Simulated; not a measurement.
Reaction (ligand exchange at a B–N bond): `CB(N)CCl` + H₂S → `CB(S)CCl` + NH₃

Program: an electronic-structure code. Geometries: PBE0-D4/def2-TZVP. ΔE: electronic, gas phase. CCSD(T)/CBS is the MP2 limit (def2-TZVPP, def2-QZVPP) plus CCSD(T) − MP2 in def2-TZVPP, frozen cores. This one scheme is used for every species. Functionals use def2-TZVPP. Each species was taken in one conformer, which may not be the lowest.

| level | ΔE (eV) |
| --- | --- |
| r2SCAN-D4 | 0.33 |
| HF/def2-TZVPP | 0.56 |

Question: What does CCSD(T)/CBS give? (Estimate.)

Answer: the program gave: +0.37 eV. The listed levels differ from it by -0.04, 0.19 eV.

Largest T1 diagnostic among the species: 0.012.

The D4 term adds −0.04 eV with B3LYP and −0.02 eV with PBE0; it sums over pairs of atoms, weighted by their polarisabilities, and B3LYP, whose exchange is more repulsive, gets the larger term. In def2-TZVPP, CCSD(T) changes the Hartree–Fock value by −0.16 eV (the triples alone add −0.04 eV) and MP2 changes it by −0.22 eV.

B3LYP here is the variant with VWN-RPA as its local correlation; programs differ in this.

CCSD(T)/CBS has its own doubt, a few kJ/mol and more with outer-core shells, so smaller differences from it don't rank the levels.

Wall times of runs on species here (3 to 12 atoms): PBE0-D4/def2-TZVPP single point (4 runs), 0.25 to 10 s each on 2 to 4 threads; MP2/def2-QZVPP single point (2 runs), 19 to 60 s each on 4 threads. They ran on various AMD EPYC and Intel Xeon processors (where recorded). Some hosts were shared, and the program was a development build.
